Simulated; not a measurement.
A made-up structure of C2H4BF, singlet:

B1  (-1.103, 0.624, -0.297)
C2  (-0.129, -0.018, -0.605)
C3  (0.582, -0.277, 0.485)
F4  (0.256, -0.467, -1.938)
H5  (-1.908, 1.170, 0.045)
H6  (0.240, 0.101, 1.540)
H7  (1.526, 0.246, 0.255)
H8  (0.536, -1.378, 0.515)
(Å)

It is relaxed with PBE-D4/def2-SVP and then PBE0-D4/def2-TZVP. Atoms count as bonded within 1.22 times the sum of their covalent radii (H–H: 0.88 Å). The end point is not checked to be a true minimum.

(1) Does its bonding change? (Judge from chemistry; the calculation decides.)

Results:

(1) By the calculation: No: no bond forms or breaks.

Where it ends: The first stage lowers the energy by 3.12 eV in 9 steps. It ends as C₂H₄BF ([BH][C]([CH3])[F]):
B1  (-1.359, 0.767, -0.380)
C2  (-0.192, 0.023, -0.582)
C3  (0.736, -0.366, 0.510)
F4  (0.201, -0.412, -1.806)
H5  (-2.319, 1.392, -0.129)
H6  (0.380, 0.005, 1.475)
H7  (1.734, 0.048, 0.336)
H8  (0.819, -1.456, 0.577)
(Å)

Labels in which every atom is bracketed show which atoms are joined, not bond orders.

For scale, one of the runs: PBE0-D4/def2-TZVP relaxation, 148 basis functions, launched by `dft run in.yaml --threads 2 --pin off --events-out ev --progress --plain --max-ram 4352MiB`. The run took about 22 s on 2 CPU threads of an Arm Neoverse V1 (shared host).
